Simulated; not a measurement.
Correlation energies from several functionals, in hartree. Species: Mn13+ [Ne] 3s2; Am [Rn] 5f7 7s2. All-electron calculation, non-relativistic Kohn-Sham, LDA (Slater exchange, Perdew-Wang correlation), spin-polarised, spherical densities, point nucleus. Program: a radial shooting solver on a logarithmic mesh with Libxc functionals. Every spin shell is full or empty, so the densities are truly spherical. Functionals are evaluated on that one density, not self-consistently.

| functional | Mn13+ | Am |
|---|---|---|
| PW92 | -1.2187 | -10.017 |
| VWN5 | -1.2242 | -10.057 |
| PZ | -1.2187 | -10.021 |
| Wigner | -0.65276 | -5.0438 |
| PBEsol | -0.57581 | -6.6656 |
| LYP | -0.57026 | -5.1587 |
| P86 | -0.60827 | -6.7017 |
| PW91 | -0.55635 | -6.3951 |
| OP (B88) | -0.55556 | -5.0648 |
| SCAN | -0.49407 | -6.0435 |
| r2SCAN | -0.49927 | -6.0554 |
| B95 | -0.66413 | -7.4564 |
| Tao-Mo | -0.44192 | -5.8548 |

Run times: of two timed runs behind this, the shorter took 0.1 s of wall time and the longer 0.33 s, on one thread (processor not recorded).
